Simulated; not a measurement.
```yaml
crystal:
  periodic: [false, false, false]
  atoms:
    - {symbol: Mn, position_ang: [1.031945, 0.958815, 0.907030]}
    - {symbol: Br, position_ang: [1.001592, 0.786275, 3.280080]}
    - {symbol: O, position_ang: [0.950493, 0.857687, -1.169561]}
    - {symbol: C, position_ang: [1.149379, -0.418308, -1.838378]}
    - {symbol: C, position_ang: [1.428362, -0.042666, -3.280913]}
    - {symbol: C, position_ang: [2.262911, 1.224788, -3.102222]}
    - {symbol: C, position_ang: [1.544479, 1.936482, -1.969896]}
    - {symbol: H, position_ang: [0.244622, -1.021921, -1.679206]}
    - {symbol: H, position_ang: [2.014130, -0.919120, -1.371917]}
    - {symbol: H, position_ang: [1.953748, -0.844929, -3.820727]}
    - {symbol: H, position_ang: [0.488392, 0.176935, -3.816214]}
    - {symbol: H, position_ang: [3.284992, 0.962845, -2.783305]}
    - {symbol: H, position_ang: [2.325416, 1.845965, -4.007862]}
    - {symbol: H, position_ang: [2.204134, 2.519986, -1.314916]}
    - {symbol: H, position_ang: [0.712876, 2.574037, -2.311152]}
    - {symbol: Br, position_ang: [3.495657, 0.705673, 0.640126]}
    - {symbol: O, position_ang: [-1.294315, 0.787679, 0.667590]}
    - {symbol: C, position_ang: [-1.891211, 1.126603, -0.601254]}
    - {symbol: C, position_ang: [-3.344063, 1.442000, -0.284904]}
    - {symbol: C, position_ang: [-3.206715, 2.115128, 1.079908]}
    - {symbol: C, position_ang: [-2.141666, 1.260809, 1.748266]}
    - {symbol: H, position_ang: [-1.753128, 0.274697, -1.286766]}
    - {symbol: H, position_ang: [-1.369265, 2.009181, -1.011074]}
    - {symbol: H, position_ang: [-3.808576, 2.082543, -1.050044]}
    - {symbol: H, position_ang: [-3.937829, 0.514684, -0.204895]}
    - {symbol: H, position_ang: [-2.830272, 3.144219, 0.958906]}
    - {symbol: H, position_ang: [-4.143424, 2.148709, 1.656246]}
    - {symbol: H, position_ang: [-1.514945, 1.812476, 2.462235]}
    - {symbol: H, position_ang: [-2.572546, 0.376191, 2.253471]}
    - {symbol: Br, position_ang: [0.524470, 3.377721, 0.900411]}
    - {symbol: O, position_ang: [0.743842, -1.283033, 0.902394]}
    - {symbol: C, position_ang: [-0.534922, -1.895430, 1.190558]}
    - {symbol: C, position_ang: [-0.213402, -3.348899, 1.490462]}
    - {symbol: C, position_ang: [1.117567, -3.209784, 2.225666]}
    - {symbol: C, position_ang: [1.816492, -2.126379, 1.420476]}
    - {symbol: H, position_ang: [-1.194176, -1.738413, 0.324322]}
    - {symbol: H, position_ang: [-0.976367, -1.390970, 2.068023]}
    - {symbol: H, position_ang: [-1.001779, -3.836408, 2.084287]}
    - {symbol: H, position_ang: [-0.084025, -3.920112, 0.554406]}
    - {symbol: H, position_ang: [0.947116, -2.858283, 3.257302]}
    - {symbol: H, position_ang: [1.702757, -4.140648, 2.269355]}
    - {symbol: H, position_ang: [2.496464, -1.495638, 2.008486]}
    - {symbol: H, position_ang: [2.370794, -2.531199, 0.555197]}
basis:
  gaussian: {orbitals: def2-mTZVPP, fitting: {mean_field: def2-universal-jkfit}, final_grid: {core_spheres: 8, valence_spheres: 7, degree: 23}}
magnetization: {spin_polarized: true, initial_magnetization: 4}
hamiltonian: {xc: {name: HF}}
output: {forces: true}
```

```sh
$ dft run in.yaml --threads 2 --pin off --events-out ev --progress --plain --max-ram 22528MiB --backend cuda --devices 0, --max-vram 18GiB
```

Output, abridged:

```
Functional definition: HF
2625 factors; integrals over basis functions are off by at most 8.7e-1 eV
mean field evaluation 1: about -260136.8335 eV, gradient 4.9e1 eV
mean field evaluation 2: about -260147.3248 eV, gradient 3.0e1 eV
mean field evaluation 4: about -260150.7566 eV, gradient 4.5e0 eV
mean field evaluation 8: about -260151.0340 eV, gradient 1.2e0 eV
mean field evaluation 16: about -260151.4626 eV, gradient 2.4e-5 eV
mean field evaluation 32: about -260129.4639 eV, gradient 5.1e1 eV
mean field evaluation 64: about -260145.2330 eV, gradient 1.4e0 eV
mean field evaluation 96: about -260147.0452 eV, gradient 6.2e0 eV
mean field evaluation 128: about -260151.4037 eV, gradient 2.0e-1 eV
mean field evaluation 160: about -260151.4575 eV, gradient 1.4e-1 eV
mean field evaluation 192: about -260151.1317 eV, gradient 1.9e0 eV
mean field evaluation 224: about -260151.4204 eV, gradient 1.0e-1 eV
mean field evaluation 256: about -260149.2303 eV, gradient 8.7e-1 eV
mean field evaluation 288: about -260150.5763 eV, gradient 7.2e0 eV
mean field evaluation 320: about -260151.2649 eV, gradient 7.1e-1 eV
mean field evaluation 352: about -260147.3262 eV, gradient 3.0e1 eV
mean field -260151.46261016 eV, -9560.3899139287 hartree, gradient 5.9e-6 eV, S^2 6.850517; 6 other end points of the search recorded, 0 dependent functions left out
reference -260151.46261016 eV, -9560.3899139287 hartree; 127, 123 occupied and 434, 438 virtual orbitals, 2625 factors
Total energy: -260151.46261016 eV, -9560.3899139287 hartree
Atom 0 force    -0.361962    -0.411362    -1.644362 eV/Å
Atom 1 force     0.019191     0.339768     2.593247 eV/Å
Atom 2 force     0.413578    -0.298784    -1.915467 eV/Å
Atom 3 force    -0.085838     0.043164     0.537530 eV/Å
Atom 4 force    -0.112493    -0.346509    -0.527683 eV/Å
Atom 5 force     0.523466     0.175513    -0.373962 eV/Å
Atom 6 force    -0.337250     0.197330     0.593946 eV/Å
Atom 7 force     0.629649     0.391751    -0.196184 eV/Å
Atom 8 force    -0.676824     0.363581    -0.425590 eV/Å
Atom 9 force    -0.290158     0.459677     0.289136 eV/Å
Atom 10 force     0.531649    -0.122126     0.291734 eV/Å
Atom 11 force    -0.606420     0.170240    -0.229766 eV/Å
Atom 12 force    -0.043343    -0.341675     0.501773 eV/Å
Atom 13 force    -0.468207    -0.439369    -0.595961 eV/Å
Atom 14 force     0.580198    -0.429555     0.145090 eV/Å
Atom 15 force     1.511511     0.015161     0.101944 eV/Å
Atom 16 force    -1.099158     0.466811     0.014274 eV/Å
Atom 17 force     0.494122    -0.050118    -0.300445 eV/Å
Atom 18 force    -0.482258    -0.091350    -0.303946 eV/Å
Atom 19 force    -0.339306     0.543009     0.215569 eV/Å
Atom 20 force     0.442039    -0.347968     0.282166 eV/Å
Atom 21 force    -0.129637     0.602900     0.489529 eV/Å
Atom 22 force    -0.455254    -0.727060     0.313425 eV/Å
Atom 23 force     0.278774    -0.364475     0.439892 eV/Å
Atom 24 force     0.326969     0.526523    -0.049232 eV/Å
Atom 25 force    -0.274771    -0.615429     0.085759 eV/Å
Atom 26 force     0.537539    -0.034441    -0.311498 eV/Å
Atom 27 force    -0.602498    -0.368874    -0.544054 eV/Å
Atom 28 force     0.253681     0.594722    -0.357631 eV/Å
Atom 29 force    -0.059627     1.253640     0.619453 eV/Å
Atom 30 force    -0.256645    -1.179137     0.637958 eV/Å
Atom 31 force    -0.102340     0.501739    -0.196685 eV/Å
Atom 32 force    -0.344325    -0.506834    -0.083397 eV/Å
Atom 33 force     0.192780    -0.365680     0.440292 eV/Å
Atom 34 force     0.387069     0.434548    -0.305327 eV/Å
Atom 35 force     0.468157    -0.172857     0.635619 eV/Å
Atom 36 force     0.296591    -0.441501    -0.645906 eV/Å
Atom 37 force     0.447569     0.279478    -0.338853 eV/Å
Atom 38 force    -0.074263     0.333607     0.550061 eV/Å
Atom 39 force     0.094378    -0.266155    -0.566414 eV/Å
Atom 40 force    -0.327919     0.547462    -0.019137 eV/Å
Atom 41 force    -0.495649    -0.593996    -0.478382 eV/Å
Atom 42 force    -0.402767     0.274629     0.631486 eV/Å
Dipole moment:    -1.585864    -1.429388    -0.629773 e Å
```

Run time 53 s (2 threads of AMD EPYC 7R13 on a shared host and a share (18 GiB) of an NVIDIA H100 80GB HBM3), peak host memory 1.8 GiB.

The charge 0 quintet is spin-contaminated (final ⟨S²⟩ up to 6.85, 6.00 for a pure state).
